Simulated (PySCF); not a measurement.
# How methods differ on the ionisation energy of Th⁸⁸⁺

Th⁸⁸⁺ 1s2 (1S) → Th⁸⁹⁺ 1s1 (2S), as a difference of total energies. Calculation: PySCF 2.14, in an uncontracted even-tempered set (16 s from 320 bohr⁻², ratio 2.2; 7 p from 480 bohr⁻², ratio 2.4; 4 d from 1400 bohr⁻², ratio 2.4; 3 f from 2200 bohr⁻², ratio 2.4; 3 g from 3300 bohr⁻², ratio 2.4); the spin-free X2C one-electron Hamiltonian (Gaussian nucleus). Correlated levels: nothing frozen; virtual orbitals above 40 to 60 times the deepest correlated orbital energy dropped. The calculations carry no spin-orbit coupling.

```
                 method  ionisation energy (eV)  difference from reference (eV)
                    UHF                123470.3                          +379.3
                    LDA                123354.5                          +263.5
                    PBE                123495.3                          +404.3
                   PBE0                123489.3                          +398.3
                 r2SCAN                123493.6                          +402.6
                   PW91                123499.0                          +408.0
                    M06                123509.7                          +418.7
    MP2 (all electrons)                123472.9                          +381.9
SCS-MP2 (all electrons)                123473.4                          +382.4
```

Reference: 123091 ± 0.6 eV (theoretical estimate listed by NIST; NIST Atomic Spectra Database, ionization energies).

For this ion Breit and QED terms and the two-electron picture change, all absent here, outweigh the differences among the correlated methods.
